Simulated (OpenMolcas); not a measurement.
## Levels of At II by method

```
Program             : OpenMolcas 26.06
Basis               : ANO-RCC-VQZP [9s8p6d4f3g]
Scalar Hamiltonian  : DKH2, point nucleus
Active space        : 4 electrons in 9 orbitals (RAS2 6p; RAS3 6d 7s, at most 1 electron)
State averaging     : 2S+1 = 3 even, 3 roots; 2S+1 = 1 even, 6 roots; 2S+1 = 5 odd, 6 roots; 2S+1 = 3 odd, 54 roots; 2S+1 = 1 odd, 45 roots
Spin-orbit coupling : RASSI with atomic mean-field integrals over the reference wave functions, term energies averaged over their components
```

Methods on the same reference wave functions:
A. RASSCF
B. XMS-RASPT2, IPEA 0.25 Eh, imaginary shift 0.1 Eh (closed shells correlated: 5d 6s)

Energies in cm-1 above 6s2 6p4 3P2.

```tsv
Level	A	B
6s2 6p4 3P2	0.0	0.0
6s2 6p4 3P0 [60 %]	11002	10670
6s2 6p4 3P1	20411	20920
6s2 6p4 1D2	28224	26630
6s2 6p4 1S0 [60 %]	55678	54890
6s2 6p3 7s 5S* 2 [56 %]	72124	70190
6s2 6p3 6d 5D* 0 [63 %]	83241	82210
6s2 6p3 6d 5D* 4 [60 %]	85169	84310
6s2 6p3 6d 3D* 1(1)	101411	98870
6s2 6p3 7s 1D* 2 [57 %]	101520	96940
6s2 6p3 6d 3F* 4(1) [68 %]	111057	107170
6s2 6p3 6d 1G* 4 [56 %]	113956	109190
6s2 6p3 6d 3G* 5	114094	109930
```

From A to B the spin-free energies of the other terms of 6s2 6p4 shown, above 3P, scale by factors of 0.75 to 0.92.

The lowest spin-free term lies below A's lowest term by 0.552 hartree in B.

CASPT2 does not keep the components of a term degenerate, so their means are used; among the terms shown or strongly mixed into the levels shown the widest spread is 1700 cm-1 (6s2 6p3 7s 3D*, B). Over all roots computed the reference weight is 0.79 to 0.91 in B; the roots of lowest weight are the least certain, and an intruder state may touch them. ANO sets are built for valence states and can reach diffuse excited orbitals poorly, and with the s shell closed the s pⁿ⁺¹ terms that mix with these levels are absent. Spin-orbit splittings of 6p shells tend to come out small when the coupling is added on scalar orbitals. With the s shell closed, the reference lacks s² → p² mixing. The CASPT2 spread within a term exceeds the gap to the next term for 6s2 6p3 6d 5D* and 6s2 6p3 7s 3D*, 6s2 6p3 6d 3F*(1) and 6s2 6p3 7s 3P*, so the order of their levels is uncertain, and so are names and mixing where such terms share a J (holds for B). Levels of configurations outside the active space are missing. The table leaves out levels that lie high or whose names do not pair safely across all columns.

A share in square brackets marks a mixed level and gives the weight of the term that names it, the lowest over the columns. A number in round brackets counts repeated terms of one configuration in the order of the reference energies. * marks odd parity.

Timing: of two timed runs behind this, the shorter took 64 s of wall time and the longer 2.8 min, on one thread (processor not recorded).
